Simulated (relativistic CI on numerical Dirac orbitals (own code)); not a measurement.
# Level scheme of Db79+

These numbers are calculated, not measured: Dirac-Coulomb-Breit CI, orbitals from a KLI potential per configuration, model QED, unscaled Slater integrals (own radial code, finite nucleus).

Configurations in the expansion (outside the closed core [Ne]): 3s2 3p6 3d8, 3s2 3p5 3d9, 3s2 3p4 3d10, 3s 3p6 3d9, 3p6 3d10, 3s 3p5 3d10, 3s2 3p6 3d7 4s, 3s2 3p6 3d7 4p, 3s2 3p4 3d9 4s, 3s2 3p6 3d7 4d, 3s2 3p5 3d8 4s, 3s2 3p6 3d7 4f, 3s2 3p4 3d9 4p, 3s2 3p6 3d6 4s2, 3s2 3p5 3d8 4p, 3s2 3p4 3d9 4d. Levels of other configurations are missing.

The lowest level is 3s2 3p6 3d8 3F_4, with 82 % of that term; Hund's rules for 3s2 3p6 3d8 give 3F with J = 4, in agreement.

```
No.  Configuration  Term  J   E (eV)    %  Landé g
  1    3s2 3p6 3d8    3F  4     0.00   82    1.181
  2    3s2 3p6 3d8    1D  2    15.02   48    1.169
  3    3s2 3p6 3d8    1S  0    49.22   57         
  4    3s2 3p6 3d8    3F  3   352.70  100    1.057
  5    3s2 3p6 3d8    3P  2   368.24   51    1.137
  6    3s2 3p6 3d8    1G  4   373.97   82    1.018
  7    3s2 3p6 3d8    3P  1   377.97  100    1.477
  8    3s2 3p6 3d8    3F  2   716.67   65    0.782
  9    3s2 3p6 3d8    3P  0   756.22   57         
 10    3s2 3p5 3d9   3F°  4   938.56  100    1.224
 11    3s2 3p5 3d9   1D°  2   954.83   49    1.175
 12    3s2 3p5 3d9   3D°  3   980.03   74    1.223
 13    3s2 3p5 3d9   1P°  1   998.08   58    1.093
 14    3s2 3p5 3d9   3D°  2  1314.56   54    1.047
 15    3s2 3p5 3d9   3P°  0  1328.43  100         
 16    3s2 3p5 3d9   3F°  3  1328.72   54    1.031
 17    3s2 3p5 3d9   3P°  1  1329.15   51    1.020
 18   3s2 3p4 3d10    3P  2  1929.43   67    1.308
 19   3s2 3p4 3d10    1S  0  1962.96   66         
 20    3s2 3p5 3d9   3P°  2  2876.58   48    1.268
 21    3s2 3p5 3d9   3F°  3  2885.47   42    1.082
 22    3s2 3p5 3d9   3F°  2  3203.06   74    0.736
 23    3s2 3p5 3d9   3D°  1  3258.83   49    0.811
 24     3s 3p6 3d9    3D  3  3295.22  100    1.306
 25     3s 3p6 3d9    1D  2  3315.42   55    1.052
 26     3s 3p6 3d9    3D  1  3653.64  100    0.475
 27     3s 3p6 3d9    3D  2  3661.37   55    1.067
 28     3d7(4F) 4s    5F  5  3673.92   52    1.265
 29     3d7(4F) 4s    3F  4  3680.03   42    1.103
 30     3d7(2P) 4s    3P  2  3698.08   51    1.386
```

Energies count from the lowest computed level; ° marks odd parity. Percentages are summed over parent terms; the parents shown are those of the largest component, closed shells are left out there.

The mean weight of the leading LS term, summed over parents, in these 30 levels is 66 %, and that of the leading jj configuration (from the same eigenvectors) 100 %, so jj coupling describes them better and the LS labels are nominal.

At this charge energies of transitions that change n are usually good to better than 1 %, and those within a shell (Δn = 0) to a few per cent.

LS names give the leading component of a level, which can be under half, so a name can repeat, a term be missing and a line seem to break the LS rules.

The calculation behind this took 0.68 s on one thread (processor not recorded).
